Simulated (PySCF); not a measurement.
Cf(80+) (californium, charge +80): Hartree-Fock from Schrödinger to Dirac-Coulomb-Breit

Occupied: 1s1/2, 2s1/2, 2p1/2, 2p3/2, 3s1/2, 3p1/2, 3p3/2. Hartree-Fock calculated with PySCF 2.14 in an uncontracted even-tempered set (16 s from 15 bohr⁻², ratio 2.7; 14 p from 17 bohr⁻², ratio 2.7), Gaussian nucleus throughout. NR is non-relativistic, sf-X2C the spin-free one-electron X2C Hamiltonian, X2C adds the bare one-electron spin-orbit term, X2C-SNSO screens it by Boettger's factors, DC is four-component Dirac-Coulomb, and the Gaunt and Breit terms are added at first order (total energies over the DC spinors, levels after relaxing the spinors in that mean field). QED terms are absent. Levels marked empty are virtual spinors of this ion; the basis has s and p functions only, so 3d, which can lie below the n = 4 levels, is absent.

```tsv
level (eV)	NR	sf-X2C	X2C	X2C-SNSO
1s1/2	-122351.2	-143180.6	-143064.8	-143070.3
2s1/2	-27249.1	-33329.9	-33295.4	-33297.0
2p1/2	-26679.2	-28460.7	-32573.0	-32456.5
2p3/2	-26679.2	-28460.7	-27090.0	-27115.8
3s1/2	-11205.4	-13075.4	-13065.2	-13065.7
3p1/2	-10958.2	-11669.2	-12759.3	-12729.3
3p3/2	-10958.2	-11669.2	-11292.3	-11299.4
4s1/2 (empty)	-5937.8	-6661.5	-6658.9	-6659.1
4p1/2 (empty)	-5822.9	-6136.3	-6548.4	-6537.1
4p3/2 (empty)	-5822.9	-6136.3	-5994.7	-5997.4
```

**Question.** Where do the four-component calculations put these levels?

**Answer.** 1s1/2: DC -143320.5, DC+Gaunt -142661.6, DC+Breit -142708.7; 2s1/2: DC -33340.5, DC+Gaunt -33257.8, DC+Breit -33265.1; 2p1/2: DC -32497.4, DC+Gaunt -32364.6, DC+Breit -32375.5; 2p3/2: DC -27143.5, DC+Gaunt -27065.4, DC+Breit -27076.6; 3s1/2: DC -13076.6, DC+Gaunt -13055.7, DC+Breit -13058.3; 3p1/2: DC -12740.3, DC+Gaunt -12707.1, DC+Breit -12710.7; 3p3/2: DC -11306.1, DC+Gaunt -11285.7, DC+Breit -11289.4; 4s1/2 (empty): DC -6662.8, DC+Gaunt -6654.9, DC+Breit -6656.0; 4p1/2 (empty): DC -6541.3, DC+Gaunt -6528.6, DC+Breit -6530.2; 4p3/2 (empty): DC -5999.6, DC+Gaunt -5991.9, DC+Breit -5993.5 (eV).

| Hamiltonian | E (hartree) | E − E(DC) (hartree) | CPU seconds |
| --- | --- | --- | --- |
| NR | -21764.4882 | 3084.3567 | 0.33 |
| sf-X2C | -24702.3208 | 146.5242 | 0.23 |
| X2C | -24835.2806 | 13.5644 | 0.23 |
| X2C-SNSO | -24829.0024 | 19.8426 | 0.22 |
| DC | -24848.8450 | 0.0000 | 7.7 |
| DC+Gaunt | -24804.8981 | 43.9469 | 13 |
| DC+Breit | -24808.9693 | 39.8756 | 39 |

Weight of the small component: 1s1/2 0.148, 2s1/2 0.0358, 2p1/2 0.0359, 2p3/2 0.0297, 3s1/2 0.0137, 3p1/2 0.0136, 3p3/2 0.0120, 4s1/2 0.00653, 4p1/2 0.00676, 4p3/2 0.00587.

Koopmans' value for the highest occupied level at DC+Breit: 11289.4 eV, against an ionisation energy of 11300 ± 150 eV (theoretical estimate listed by NIST; NIST Atomic Spectra Database, ionization energies); the former lacks relaxation, correlation, QED and recoil.

The whole ladder took 62 s of wall time on 1 thread of Intel(R) Xeon(R) 6975P-C (shared host), launched as `OMP_NUM_THREADS=1 python relrun2.py TASK.json OUT` (a driver that calls PySCF for each Hamiltonian).
